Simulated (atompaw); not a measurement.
# Plane-wave convergence, PAW (atompaw) potential for P

atompaw 4.2.0.5 input, output lines left out:

```
P 15
GGA-PBE scalarrelativistic loggrid 1500 logderivrange -4 5 226
3 3 0 0 0 0
3 1 1
0 0 0
c
c
v
c
v
1
1.40 1.05 1.25 0.80
y
1.05
n
y
-0.55
n
custom rrkj vanderbiltortho sinc
2 -0.5 troulliermartins
1.40
1.40
1.30
1.30
```

The pseudo-atom Hamiltonian at the reference potential is diagonalised in spherical Bessel functions j_l(qr) that vanish at 20 bohr, with q² up to the cutoff. All-electron valence levels (Ry): 3s -2.4957, 3p -1.7842.

How do the lowest levels (Ry) of each channel move with the cutoff, and are there ghosts?

| cutoff (Ry) | s #1 | s #2 | p #1 | p #2 | d #1 | d #2 | f #1 | f #2 | Σ f·Δε (mRy) |
| --- | --- | --- | --- | --- | --- | --- | --- | --- | --- |
| 8 | -2.4435 | -0.7797 | -1.7759 | -0.6062 | -0.7933 | -0.3407 | -0.2916 | -0.1666 | 112.9 |
| 10 | -2.4628 | -0.7843 | -1.7803 | -0.6087 | -0.8114 | -0.3466 | -0.2918 | -0.1668 | 70.1 |
| 12 | -2.4778 | -0.7885 | -1.7806 | -0.6092 | -0.8250 | -0.3511 | -0.2919 | -0.1669 | 39.7 |
| 15 | -2.4874 | -0.7915 | -1.7811 | -0.6092 | -0.8353 | -0.3545 | -0.2920 | -0.1670 | 20.1 |
| 18 | -2.4938 | -0.7940 | -1.7818 | -0.6093 | -0.8470 | -0.3584 | -0.2920 | -0.1670 | 6.4 |
| 21 | -2.4951 | -0.7946 | -1.7826 | -0.6094 | -0.8531 | -0.3605 | -0.2920 | -0.1670 | 3.0 |
| 25 | -2.4954 | -0.7949 | -1.7834 | -0.6095 | -0.8584 | -0.3623 | -0.2921 | -0.1670 | 1.5 |
| 30 | -2.4955 | -0.7950 | -1.7839 | -0.6095 | -0.8650 | -0.3645 | -0.2921 | -0.1670 | 1.0 |
| 35 | -2.4956 | -0.7950 | -1.7841 | -0.6489 | -0.8704 | -0.3663 | -0.2921 | -0.1670 | 0.6 |
| 40 | -2.4957 | -0.7950 | -1.7848 | -1.6574 | -0.8746 | -0.3676 | -0.2921 | -0.1670 | 0.9 |
| 45 | -2.4958 | -0.7950 | -2.6699 | -1.7840 | -0.8768 | -0.3684 | -0.2921 | -0.1671 | 0.3 |
| 400 | -2.4958 | -0.7950 | -3.7526 | -1.7842 | -0.8826 | -0.3703 | -0.2921 | -0.1671 | 0.0 |

Result: ghost state, extra bound levels that the all-electron valence spectrum of the same l lacks: p at -51.1 eV (a true bound ghost makes a file unfit for plane-wave use); 10 mRy is reached at 18 Ry and 1 mRy at 35 Ry.

Timing: the atompaw run behind this took 0.5 s of wall time on one thread (processor not recorded).
